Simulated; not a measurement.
Xe3+, 51 electrons, occupied as [Kr] 4d8 5s2 5p5 (not the ground configuration).

Method: scalar-relativistic Kohn-Sham, LDA (Slater exchange, Perdew-Wang correlation), spin-polarised, spherical densities, finite nucleus; open shells are filled with parallel spins first (spin-orbit coupling, left out, can overturn this in heavy ions); Fermi nuclear charge, rms radius 4.7859 fm; computed with a radial shooting solver on a logarithmic mesh with Libxc functionals.

Energy parts (eV):
part                       energy
total                 -202294.892
kinetic                212683.675
electron-nucleus      -487246.107
Hartree                 77124.364
exchange-correlation    -4856.824

Orbitals (lengths in bohr, moments of r in powers of bohr):
| orbital | occ. | eigenvalue (eV) | <r^4> |
|---|---|---|---|
| 1s up | 1 | -34388.72 | 2.442e-06 |
| 1s down | 1 | -34388.62 | 2.442e-06 |
| 2s up | 1 | -5401.705 | 0.0004132 |
| 2s down | 1 | -5400.894 | 0.0004132 |
| 2p up | 3 | -4855.628 | 0.0002990 |
| 2p down | 3 | -4854.950 | 0.0002989 |
| 3s up | 1 | -1148.253 | 0.01755 |
| 3s down | 1 | -1147.671 | 0.01753 |
| 3p up | 3 | -971.8923 | 0.01837 |
| 3p down | 3 | -971.2671 | 0.01833 |
| 3d up | 5 | -709.8569 | 0.01579 |
| 3d down | 5 | -709.0645 | 0.01576 |
| 4s up | 1 | -249.0056 | 0.4697 |
| 4s down | 1 | -246.6713 | 0.4705 |
| 4p up | 3 | -192.2746 | 0.6225 |
| 4p down | 3 | -189.9571 | 0.6249 |
| 4d up | 5 | -108.9823 | 1.108 |
| 4d down | 3 | -106.7423 | 1.122 |
| 5s up | 1 | -56.3192 | 13.60 |
| 5s down | 1 | -55.0779 | 13.99 |
| 5p up | 3 | -41.5937 | 23.33 |
| 5p down | 2 | -40.5333 | 24.29 |

The highest occupied level is 5p down at -40.533 eV. Spin moment in Bohr magnetons: 3. Summed over all electrons, <r^2> = 39.77 bohr^2, which gives a Langevin (diamagnetic) susceptibility term of -31.5 x 10^-6 cm^3/mol. The electron density at the nucleus is 2.796e+05 e/bohr^3 (large components only). The density falls to 0.001 e/bohr^3 at r = 3.63 bohr.

Run on one thread of a shared host, so times are rough (Arm Neoverse V2): 0.19 s of CPU time, 0.19 s wall, 14 iterations on 2213 mesh points.
